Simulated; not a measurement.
The numbers below are computed, except where a source is named.
W IV, 71 electrons, occupied as [Xe] 4f14 5d3.

Code: a radial shooting solver on a logarithmic mesh with Libxc functionals. Model: Dirac Kohn-Sham, PBE, spin-unpolarised, spherical densities, finite nucleus; open shells fill j = l - 1/2 first; Fermi nuclear charge, rms radius 5.3658 fm.

Energy parts (eV):
| part | energy |
|---|---|
| total | -439778.24 |
| kinetic | 495248.90 |
| electron-nucleus | -1096287.63 |
| Hartree | 170084.22 |
| exchange-correlation | -8823.73 |

Orbitals (lengths in bohr, moments of r in powers of bohr; r(max) is where P^2 peaks):
| orbital | occ. | eigenvalue (eV) | r(max) | <r^2> | <r> | small-component weight |
|---|---|---|---|---|---|---|
| 1s1/2 | 2 | -69400.58 | 0.01146 | 0.0004632 | 0.01835 | 7.79e-02 |
| 2s1/2 | 2 | -11994.53 | 0.06588 | 0.007063 | 0.07695 | 1.76e-02 |
| 2p1/2 | 2 | -11473.75 | 0.04896 | 0.005042 | 0.06365 | 1.77e-02 |
| 2p3/2 | 4 | -10121.07 | 0.05580 | 0.006243 | 0.07161 | 1.60e-02 |
| 3s1/2 | 2 | -2784.277 | 0.1855 | 0.04613 | 0.2006 | 5.81e-03 |
| 3p1/2 | 2 | -2551.770 | 0.1737 | 0.04232 | 0.1906 | 5.75e-03 |
| 3p3/2 | 4 | -2259.271 | 0.1877 | 0.04891 | 0.2053 | 5.26e-03 |
| 3d3/2 | 4 | -1866.913 | 0.1471 | 0.03792 | 0.1797 | 5.14e-03 |
| 3d5/2 | 6 | -1803.301 | 0.1510 | 0.03973 | 0.1842 | 5.01e-03 |
| 4s1/2 | 2 | -597.0557 | 0.4211 | 0.2283 | 0.4495 | 1.91e-03 |
| 4p1/2 | 2 | -500.5229 | 0.4209 | 0.2355 | 0.4546 | 1.82e-03 |
| 4p3/2 | 4 | -432.7448 | 0.4504 | 0.2708 | 0.4878 | 1.63e-03 |
| 4d3/2 | 4 | -274.0032 | 0.4471 | 0.2955 | 0.5047 | 1.44e-03 |
| 4d5/2 | 6 | -261.5136 | 0.4565 | 0.3088 | 0.5162 | 1.39e-03 |
| 5s1/2 | 2 | -107.3360 | 0.9633 | 1.275 | 1.065 | 4.28e-04 |
| 5p1/2 | 2 | -78.6347 | 1.033 | 1.546 | 1.169 | 3.54e-04 |
| 5p3/2 | 4 | -68.6707 | 1.115 | 1.816 | 1.267 | 3.04e-04 |
| 4f5/2 | 6 | -62.9636 | 0.4262 | 0.4541 | 0.6019 | 9.83e-04 |
| 4f7/2 | 8 | -60.7234 | 0.4312 | 0.4693 | 0.6114 | 9.61e-04 |
| 5d3/2 | 3 | -31.4305 | 1.416 | 3.491 | 1.736 | 1.60e-04 |
| 5d5/2 | 0 | -30.4798 | 1.454 | 3.677 | 1.782 | 1.52e-04 |
| 6s1/2 | 0 | -28.1856 | 2.378 | 7.626 | 2.615 | 8.06e-05 |
| 6p1/2 | 0 | -21.7721 | 2.749 | 10.21 | 3.024 | 6.17e-05 |
| 6p3/2 | 0 | -20.3215 | 2.946 | 11.52 | 3.214 | 5.61e-05 |

The highest occupied level is 5d3/2 at -31.430 eV. The density falls to 0.001 e/bohr^3 at r = 3.41 bohr. For comparison, the ionisation energy in NIST's Atomic Spectra Database is 38.2 eV (semi-empirical). In exact Kohn-Sham theory the highest level is minus the ionisation energy, but local and semilocal functionals leave it too shallow, through self-interaction and a potential that decays too fast; potentials with the right tail come closer. Summed over all electrons, <r^2> = 35.71 bohr^2, which gives a Langevin (diamagnetic) susceptibility term of -28.3 x 10^-6 cm^3/mol.

Beside tabulated values, note that spin-unpolarised runs miss the spin-polarisation part of the exchange energy of open shells.

Run time: the run behind this needed 0.18 s of wall time on one thread (processor not recorded).
